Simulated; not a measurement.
A set of 12 reactions (ligand exchange), with CCSD(T)/CBS values in kJ/mol:

| reaction | ΔE |
| --- | --- |
| `C[Si](O)([SiH3])Cl` + `C=C[SiH](C)O` → `C=C[SiH](C)O[SiH3]` + `C[SiH](O)Cl` | -113.7 |
| `[SiH3][SiH2][SnH3]` + `OCF` → `FCO[SiH2][SiH3]` + `[SnH4]` | -33.1 |
| `C=C[SiH]([SiH3])[SiH3]` + H₂Se → `[SiH3][SeH]` + `C=C[SiH2][SiH3]` | -52.6 |
| `C[SiH2][Te][SiH3]` + HBr → `C[SiH2]Br` + `[SiH3][TeH]` | -29.4 |
| `C#C[SiH2]P` + `[SeH][SiH2][SeH]` → `P[Se][SiH2][SeH]` + `C#C[SiH3]` | 2.6 |
| `O=C(O)[TeH]` + `N[AsH2]` → `N[AsH][TeH]` + `O=CO` | -89.1 |
| `C[SiH2]B[SiH3]` + `C[SiH2]O` → `C[SiH2]OB[SiH3]` + `C[SiH3]` | -151.5 |
| `BCB(C)O` + `OCO[SiH3]` → `BOCO[SiH3]` + `CB(C)O` | -130.8 |
| `C=C([SiH3])CCl` + `[OH][Sc]([OH])[OH]` → `[OH][Sc]([OH])[O][SiH3]` + `C=CCCl` | -118.5 |
| `F[Si](F)(F)O[Si](Cl)(Cl)Cl` + `N=C=O` → `O=C=N[Si](F)(F)F` + `O[Si](Cl)(Cl)Cl` | 27.3 |
| `N[SiH2][SiH2]Cl` + CH₃OH → `CO[SiH2]N` + `[SiH3]Cl` | -115.0 |
| `[SiH3][CH2][AlH][Br]` + `[NH2][Sn][OH]` → `[NH2][Sn][O][SiH3]` + `[CH3][AlH][Br]` | -100.3 |

Computed with an electronic-structure code on PBE0-D4/def2-TZVP structures; ΔE is electronic, products minus reactants. CBS: MP2 limit from def2 TZ/QZ plus the TZ coupled-cluster correction, frozen cores. This one scheme is used for every species. DFT in def2-TZVPP. B3LYP here is the variant with VWN-RPA as its local correlation; programs differ in this. Elements past krypton have def2 core potentials. For As, Br, Sc, Se, Sn, Te outer-core shells are correlated without core-valence functions, which leaves a few kJ/mol of doubt a bond. Scalar relativity is left out up to krypton. Each species was taken in one conformer, which may not be the lowest.

(1) Give the mean, mean absolute and largest difference (level minus CCSD(T)/CBS, kJ/mol) for: PBE0-D4, B3LYP-D4, ωB97X-V, ωB97M-V, B2PLYP, r2SCAN, PBE0, HF/def2-TZVPP, MP2/def2-TZVPP, SCS-MP2/def2-TZVPP, CCSD(T)/def2-TZVPP, HF/def2-QZVPP, MP2/CBS(def2), CCSD/CBS(def2). (Best estimate.)

The largest T1 diagnostic in the set is 0.018, for `N=C=O` (customary mark 0.02).

CCSD(T)/CBS is a level of theory with its own doubt, and the functionals carry their triple-zeta basis error, so these figures describe this set and don't rank the functionals.

## Answers

(1) Computed: 
```tsv
level	mean	mean absolute	largest
PBE0-D4	6.8	7.9	18.2
B3LYP-D4	-1.4	3.3	-7.5
ωB97X-V	0.1	3.2	-9.3
ωB97M-V	-1.7	3.1	-9.3
B2PLYP	-4.6	4.8	-9.2
r2SCAN	1.5	3.4	7.3
PBE0	5.1	7.4	18.0
HF/def2-TZVPP	-16.4	16.4	-28.2
MP2/def2-TZVPP	-2.6	3.8	-9.1
SCS-MP2/def2-TZVPP	-5.5	6.2	-12.0
CCSD(T)/def2-TZVPP	-0.2	2.3	-6.6
HF/def2-QZVPP	-17.3	17.3	-31.2
MP2/CBS(def2)	-2.4	3.7	-7.1
CCSD/CBS(def2)	-2.0	2.0	-4.3
```

Wall-clock times of runs on species here (2 to 16 atoms): PBE0-D4/def2-TZVPP single point (48 runs), 0.5 to 19 s each on 2 to 4 threads, plus one NVIDIA H100 GPU for 3 of the runs; wB97X-V/def2-TZVPP single point (48 runs), 1.1 to 30 s each on 2 to 4 threads, plus one NVIDIA H100 GPU for 3 of the runs; PBE0-D4/def2-TZVP relaxation (48 runs), 2.5 s to 3.4 min each on 2 to 4 threads, plus one NVIDIA H100 GPU for 4 of the runs; PBE0-D4/def2-TZVP vibrational analysis (42 runs), 3.5 s to 7.7 min each on 2 to 4 threads, plus one NVIDIA H100 GPU for 2 of the runs. They ran on various AMD EPYC, Arm Neoverse and Intel Xeon processors (where recorded). Some hosts and some GPUs were shared, and the program was a development build.
